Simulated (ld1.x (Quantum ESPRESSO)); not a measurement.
# Plane-wave convergence, PAW potential for gold (Au)

| Quantity | Value |
| --- | --- |
| Element | gold (Au) |
| Generator | ld1.x (Quantum ESPRESSO) 7.5 |
| Type | PAW |
| Functional | PBE |
| Relativity | scalar-relativistic |
| Frozen core | [Xe] 4f14 |
| Valence charge | 11 |
| Reference configuration | 5d10 6s1 6p0 |
| Partial waves | 6s (bound): rcut 1.75, rcutus 2.00 bohr; 6s channel at 1.4 Ry: rcut 1.75, rcutus 2.00 bohr; 6p (bound, empty): rcut 2.90, rcutus 3.45 bohr; 6p channel at 1.25 Ry: rcut 2.90, rcutus 3.45 bohr; 5d (bound): rcut 1.50, rcutus 1.80 bohr; 5d channel at 0.05 Ry: rcut 1.50, rcutus 1.80 bohr |
| Local potential | all-electron potential smoothed inside 3.10 bohr (lloc = -1) |
| Core correction | a·sin(br)/r model core inside 1.00 bohr |
| Augmentation charge | BESSEL, radius 1.05 bohr |

The pseudo-atom Hamiltonian at the reference potential is diagonalised in spherical Bessel functions j_l(qr) that vanish at 20 bohr, with q² up to the cutoff. All-electron valence levels (Ry): 6s -0.4235, 6p -0.0566, 5d -0.5054.

**Question.** How do the lowest levels (Ry) of each channel move with the cutoff, and are there ghosts?

**Answer.**

```json
{"cutoff (Ry)": "8", "s #1": "-0.4206", "p #1": "-0.0566", "d #1": "0.0478", "f #1": "0.1148", "f #2": "0.2432", "Σ f·Δε (mRy)": "5535.4"}
{"cutoff (Ry)": "15", "s #1": "-0.4232", "p #1": "-0.0566", "d #1": "-0.2495", "f #1": "0.1148", "f #2": "0.2432", "Σ f·Δε (mRy)": "2560.5"}
{"cutoff (Ry)": "25", "s #1": "-0.4235", "p #1": "-0.0566", "d #1": "-0.4855", "f #1": "0.1148", "f #2": "0.2432", "Σ f·Δε (mRy)": "200.2"}
{"cutoff (Ry)": "35", "s #1": "-0.4235", "p #1": "-0.0566", "d #1": "-0.5048", "f #1": "0.1148", "f #2": "0.2432", "Σ f·Δε (mRy)": "6.8"}
{"cutoff (Ry)": "50", "s #1": "-0.4235", "p #1": "-0.0566", "d #1": "-0.5053", "f #1": "0.1148", "f #2": "0.2432", "Σ f·Δε (mRy)": "2.0"}
{"cutoff (Ry)": "70", "s #1": "-0.4235", "p #1": "-0.0566", "d #1": "-0.5054", "f #1": "0.1148", "f #2": "0.2432", "Σ f·Δε (mRy)": "0.6"}
{"cutoff (Ry)": "400", "s #1": "-0.4235", "p #1": "-0.0566", "d #1": "-0.5055", "f #1": "0.1148", "f #2": "0.2432", "Σ f·Δε (mRy)": "0.0"}
```

Result: no extra level below or beside the all-electron valence levels (s, p, d, f tested); 10 mRy is reached at 35 Ry and 1 mRy at 55 Ry.

Its largest configuration-test error is -672 meV.

Run time: the run behind this needed 2.5 s of wall time on one thread (processor not recorded).
